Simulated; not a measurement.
Species: Ba4+. Configuration: [Kr] 4d10 5s2 5p3 5d1 (not the ground configuration).

Method: Dirac Kohn-Sham, HCTH/407, spin-unpolarised, spherical densities, finite nucleus; open shells fill j = l - 1/2 first; Fermi nuclear charge, rms radius 4.8378 fm; computed with a radial shooting solver on a logarithmic mesh with Libxc functionals.

Energy parts (eV):
| part | energy |
|---|---|
| total | -221488.22 |
| kinetic | 236401.38 |
| electron-nucleus | -536418.15 |
| Hartree | 84024.87 |
| exchange-correlation | -5496.32 |

Orbitals (lengths in bohr, moments of r in powers of bohr; r(max) is where P^2 peaks):
1s1/2: occ. 2; eigenvalue (eV) -37260.00; r(max) 0.01643
2s1/2: occ. 2; eigenvalue (eV) -5931.198; r(max) 0.09305
2p1/2: occ. 2; eigenvalue (eV) -5592.610; r(max) 0.07106
2p3/2: occ. 4; eigenvalue (eV) -5210.859; r(max) 0.07613
3s1/2: occ. 2; eigenvalue (eV) -1287.584; r(max) 0.2665
3p1/2: occ. 2; eigenvalue (eV) -1145.069; r(max) 0.2530
3p3/2: occ. 4; eigenvalue (eV) -1071.117; r(max) 0.2641
3d3/2: occ. 4; eigenvalue (eV) -820.6216; r(max) 0.2129
3d5/2: occ. 6; eigenvalue (eV) -804.8121; r(max) 0.2161
4s1/2: occ. 2; eigenvalue (eV) -287.1736; r(max) 0.6247
4p1/2: occ. 2; eigenvalue (eV) -235.1650; r(max) 0.6364
4p3/2: occ. 4; eigenvalue (eV) -219.6691; r(max) 0.6604
4d3/2: occ. 4; eigenvalue (eV) -134.3987; r(max) 0.6883
4d5/2: occ. 6; eigenvalue (eV) -131.7362; r(max) 0.6962
5s1/2: occ. 2; eigenvalue (eV) -72.1148; r(max) 1.438
5p1/2: occ. 2; eigenvalue (eV) -57.3968; r(max) 1.562
5p3/2: occ. 1; eigenvalue (eV) -54.8261; r(max) 1.620
4f5/2: occ. 0; eigenvalue (eV) -38.4662; r(max) 0.7838
4f7/2: occ. 0; eigenvalue (eV) -38.2231; r(max) 0.7887
5d3/2: occ. 1; eigenvalue (eV) -33.9580; r(max) 1.997
5d5/2: occ. 0; eigenvalue (eV) -33.6258; r(max) 2.017
6s1/2: occ. 0; eigenvalue (eV) -28.6103; r(max) 3.163

The highest occupied level is 5d3/2 at -33.958 eV. The configuration is held as typed, so some empty levels lie below it. The density falls to 0.001 e/bohr^3 at r = 3.60 bohr.

The calculation behind this took 0.23 s of wall time on one thread (processor not recorded).
